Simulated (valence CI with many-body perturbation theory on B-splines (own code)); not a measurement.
Values are calculated unless marked as measured or tabulated.
Ladder of approximations for Pa LXXVII

Level of theory: configuration interaction combined with many-body perturbation theory (CI+MBPT): five valence electrons over a frozen Dirac-Fock core [Ne], radial functions for each j: 9 s, 9 p, 8 d, 6 f, 3 g, 1 h, with the one-electron correlation potential Σ1 (screened to all orders), the two-electron term Σ2, the three-electron term Σ3, Breit, model QED; selected single and double excitations, second order for the rest (own B-spline code, finite nucleus).

The last digits are not significant, and no measured levels were compared; by estimate large intervals hold to a few tenths of a per cent, small ones and those within an open d or f shell to about a per cent. Among the levels kept, up to 620 cm⁻¹ of a level comes from second order outside the variational space, and about a tenth of that is noise between levels of different J, which matters for small intervals.

Each rung adds one term. CI alone is the Dirac-Coulomb CI over the frozen core; QED comes last and gives the full result, which names the levels. Energies are above (3s^2 3p1/2^2 3p3/2) J=3/2 on the same rung, in Ry.

Levels are named by their leading jj configuration (3d3/2^4 stands for four electrons in 3d with j = 3/2), which in mixed levels can hold well under half, so a name can repeat and another be missing. Letters in brackets count levels of one name in rising energy.

| Level | CI alone | + Σ1 | + Σ2 | + Σ3 | + Breit | Full |
| --- | --- | --- | --- | --- | --- | --- |
| (3s^2 3p1/2^2 3d3/2) J=3/2 | 22.37 | 22.35 | 22.32 | 22.30 | 22.25 | 22.08 |
| (3s^2 3p1/2^2 3d5/2) J=5/2 | 39.59 | 39.58 | 39.54 | 39.52 | 39.09 | 38.96 |
| (3s^2 3p1/2 3p3/2^2) J=3/2 | 71.44 | 71.47 | 71.49 | 71.49 | 70.68 | 70.72 |
| (3s^2 3p1/2 3p3/2^2) J=5/2 | 72.59 | 72.62 | 72.64 | 72.64 | 71.74 | 71.78 |
| (3s^2 3p1/2 3p3/2^2) J=1/2 | 73.98 | 74.01 | 74.02 | 74.02 | 73.24 | 73.28 |
| (3s 3p1/2^2 3p3/2^2) J=5/2 | 89.76 | 89.76 | 89.77 | 89.78 | 89.50 | 88.87 |
| (3s 3p1/2^2 3p3/2^2) J=3/2 | 92.15 | 92.16 | 92.15 | 92.15 | 91.64 | 91.25 |
| (3s 3p1/2^2 3p3/2^2) J=1/2 | 92.61 | 92.61 | 92.61 | 92.61 | 92.32 | 91.79 |
| (3s^2 3p1/2 3p3/2 3d3/2) J=5/2 [a] | 93.56 | 93.56 | 93.56 | 93.55 | 92.59 | 92.45 |
| (3s^2 3p1/2 3p3/2 3d3/2) J=1/2 [a] | 93.83 | 93.84 | 93.84 | 93.82 | 93.01 | 92.84 |
| (3s^2 3p1/2 3p3/2 3d3/2) J=3/2 [a] | 94.02 | 94.02 | 94.01 | 94.00 | 93.20 | 92.97 |
| (3s^2 3p1/2 3p3/2 3d3/2) J=7/2 | 94.78 | 94.78 | 94.78 | 94.77 | 93.71 | 93.57 |
| (3s^2 3p1/2 3p3/2 3d3/2) J=5/2 [b] | 97.72 | 97.73 | 97.69 | 97.66 | 96.76 | 96.60 |
| (3s^2 3p1/2 3p3/2 3d3/2) J=1/2 [b] | 98.89 | 98.89 | 98.83 | 98.81 | 98.09 | 97.86 |
| (3s^2 3p1/2 3p3/2 3d3/2) J=3/2 [b] | 99.23 | 99.23 | 99.16 | 99.14 | 98.47 | 98.16 |
| (3s^2 3p1/2 3p3/2 3d5/2) J=7/2 [a] | 109.33 | 109.35 | 109.35 | 109.34 | 108.10 | 108.00 |
| (3s^2 3p1/2 3p3/2 3d5/2) J=9/2 | 110.67 | 110.70 | 110.70 | 110.68 | 109.28 | 109.18 |
| (3s^2 3p1/2 3p3/2 3d5/2) J=3/2 [a] | 110.65 | 110.67 | 110.65 | 110.64 | 109.43 | 109.33 |
| (3s^2 3p1/2 3p3/2 3d5/2) J=5/2 [a] | 111.06 | 111.08 | 111.07 | 111.05 | 109.75 | 109.65 |
| (3s 3p1/2^2 3p3/2 3d3/2) J=5/2 [a] | 111.78 | 111.76 | 111.74 | 111.73 | 111.44 | 110.62 |
| (3s 3p1/2^2 3p3/2 3d3/2) J=3/2 [a] | 111.90 | 111.88 | 111.86 | 111.86 | 111.61 | 110.79 |
| (3s 3p1/2^2 3p3/2 3d3/2) J=1/2 [a] | 112.12 | 112.10 | 112.08 | 112.08 | 111.90 | 111.08 |
| (3s^2 3p1/2 3p3/2 3d5/2) J=5/2 [b] | 112.60 | 112.63 | 112.59 | 112.56 | 111.34 | 111.24 |
| (3s^2 3p1/2 3p3/2 3d5/2) J=7/2 [b] | 113.05 | 113.07 | 113.04 | 113.01 | 111.65 | 111.56 |
| (3s 3p1/2^2 3p3/2 3d3/2) J=7/2 | 112.96 | 112.94 | 112.92 | 112.91 | 112.53 | 111.71 |
| (3s^2 3p1/2 3p3/2 3d5/2) J=3/2 [b] | 113.74 | 113.76 | 113.74 | 113.71 | 112.50 | 112.41 |
| (3s^2 3p1/2 3p3/2 3d5/2) J=1/2 | 113.98 | 114.00 | 113.97 | 113.94 | 112.80 | 112.70 |
| (3s 3p1/2^2 3p3/2 3d3/2) J=3/2 [b] | 114.44 | 114.42 | 114.38 | 114.37 | 114.01 | 113.28 |
| (3s 3p1/2^2 3p3/2 3d3/2) J=5/2 [b] | 115.15 | 115.13 | 115.10 | 115.08 | 114.45 | 113.88 |
| (3s 3p1/2^2 3p3/2 3d3/2) J=1/2 [b] | 115.72 | 115.70 | 115.66 | 115.64 | 115.34 | 114.61 |
| (3s^2 3p1/2 3d3/2^2) J=5/2 | 117.70 | 117.68 | 117.63 | 117.60 | 116.93 | 116.36 |

(1) How does the ionisation energy move along the ladder, and which term matters most?

Results:

(1) CI alone 9960.7, + Σ1 9961.7, + Σ2 9962.0, + Σ3 9961.4, + Breit 9951.3, + QED 9949.4 eV. The largest step is Breit, -10.1 eV. NIST lists 9950 ± 110 eV (theoretical).

The calculation behind this took 2.9 min on one thread of Arm Neoverse V1. The host was shared, so the time is rough.
